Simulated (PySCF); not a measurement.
**Correlation energy of No (nobelium, neutral)**

[Rn] 5f14 7s2, closed-shell 1S. Calculation: PySCF 2.14, in cc-pVDZ-X2C; scalar relativity by spin-free X2C-1e. Frozen: [Kr] 4d10 4f14; 42 electrons correlated.

MP2 pair energies summed by pair of shells (mhartree):

```tsv
pair	energy	share (%)
5f-5f	-495.50	35.1
5f-6p	-315.58	22.4
5d-5f	-167.78	11.9
6p-6p	-96.28	6.8
5f-6s	-57.72	4.1
5d-5d	-44.54	3.2
5d-6p	-36.63	2.6
5p-5f	-30.74	2.2
6p-7s	-29.85	2.1
5f-7s	-28.18	2.0
5p-5d	-21.37	1.5
6s-6p	-21.24	1.5
5d-6s	-17.97	1.3
7s-7s	-16.48	1.2
5p-6p	-5.23	0.4
5p-5p	-5.05	0.4
5s-5f	-4.20	0.3
5s-5d	-3.94	0.3
6s-6s	-3.93	0.3
5p-6s	-2.60	0.2
5s-5p	-2.26	0.2
5d-7s	-1.34	0.1
6s-7s	-1.13	0.1
5s-5s	-0.38	0.0
5s-6p	-0.34	0.0
5s-6s	-0.18	0.0
5p-7s	-0.17	0.0
5s-7s	-0.01	0.0
```

Total MP2 correlation energy: -1410.6 mhartree.

Same-spin part -550.06 and opposite-spin part -860.55 mhartree; SCS-MP2 scales them by 1/3 and 6/5 to -1216.0 mhartree.

This basis was not built for core-valence correlation, so the inner-shell part is incomplete.
